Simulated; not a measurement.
Results of a calculation; reference values are marked as such.
B2+, configuration [He] 3d1 (not the ground configuration). Level of theory: non-relativistic Kohn-Sham, BLYP, spin-polarised, spherical densities, point nucleus; open shells are filled with parallel spins first (a radial shooting solver on a logarithmic mesh with Libxc functionals).

X-ray form factor f0, the Fourier transform of the density (f0(0) = 3):

sin(theta)/lambda (1/angstrom)  f0 (electrons)
0.05                                     2.772
0.1                                      2.333
0.15                                     2.020
0.2                                      1.885
0.25                                     1.835
0.3                                      1.799
0.4                                      1.697
0.5                                      1.562
0.6                                      1.415
0.8                                      1.126
1                                        0.871
1.25                                     0.620
1.5                                      0.439
2                                        0.225

The run behind this took 0.04 s of wall time on one thread (processor not recorded).
